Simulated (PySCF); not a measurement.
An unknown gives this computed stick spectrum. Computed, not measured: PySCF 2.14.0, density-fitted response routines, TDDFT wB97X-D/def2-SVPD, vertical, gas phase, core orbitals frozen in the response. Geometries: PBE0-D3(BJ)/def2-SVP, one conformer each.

```json
{"state": "S1", "E (eV)": "5.98", "f": "0.013"}
{"state": "S2", "E (eV)": "6.74", "f": "0.018"}
{"state": "S3", "E (eV)": "7.09", "f": "0.108"}
{"state": "S4", "E (eV)": "7.44", "f": "0.112"}
{"state": "S5", "E (eV)": "7.55", "f": "0.110"}
{"state": "S6", "E (eV)": "7.71", "f": "0.017"}
{"state": "S7", "E (eV)": "7.88", "f": "0.0054"}
{"state": "S8", "E (eV)": "7.94", "f": "0.069"}
{"state": "S9", "E (eV)": "8.05", "f": "0.019"}
{"state": "S10", "E (eV)": "8.16", "f": "0.170"}
```

Orbital energies (eV): HOMO-3 -11.21, HOMO-2 -10.85, HOMO-1 -9.94, HOMO -9.11, LUMO 1.35, LUMO+1 1.98, LUMO+2 2.34.

**Question.** Which structure fits?
A. `N[SiH2][SiH2]C[SiH3]`
B. `CS[SiH2]N`
C. `CC(C)O[SiH2]N`
D. `N[SiH2]C[SiH3]`

**Answer.** A. Its S1 lies at 5.98 eV; the nearest of the others has S1 at 5.54 eV. S1 is HOMO→LUMO (84%). Löwdin shares by element: HOMO silicon 36% or more, nitrogen 33%, hydrogen 11% or more (atoms not listed hold the other 20%); LUMO silicon 38% or more, nitrogen 8%, carbon 8% (atoms not listed hold the other 46%). At the same level the other candidates give, for their lowest levels:
- `CC(C)O[SiH2]N`: 6.99 eV (f 0.051); 7.80 eV (f 0.031); 7.97 eV (f 0.006); 8.30 eV (f 0.000); 8.45 eV (f 0.038); T1 6.71 eV; HOMO -9.50, LUMO 2.14 eV
- `CS[SiH2]N`: 5.54 eV (f 0.001); 6.38 eV (f 0.036); 6.55 eV (f 0.014); 6.92 eV (f 0.014); 7.15 eV (f 0.000); T1 5.25 eV; HOMO -8.57, LUMO 1.62 eV
- `N[SiH2]C[SiH3]`: 6.58 eV (f 0.018); 7.41 eV (f 0.015); 8.04 eV (f 0.027); 8.16 eV (f 0.021); 8.28 eV (f 0.057); T1 6.31 eV; HOMO -9.33, LUMO 1.89 eV

Conformer computed: `[NH2:1][SiH2:2][SiH2:3][CH2:4][SiH3:5]`: N1–Si2–Si3–C4 -49°, Si2–Si3–C4–Si5 -178°, H–N1–Si2–Si3 -168°, H–N1–Si2–Si3 54°.
Triplets come from the Tamm–Dancoff approximation.

Run times: 4 timed runs behind this (TDDFT wB97X-D/def2-SVPD; inputs of 11 to 17 atoms) took 40 s to 7.5 min of wall time each, on one thread of Arm Neoverse N1 or Intel Xeon Platinum 8375C (where recorded). Some hosts were shared with other jobs, which can slow a run.
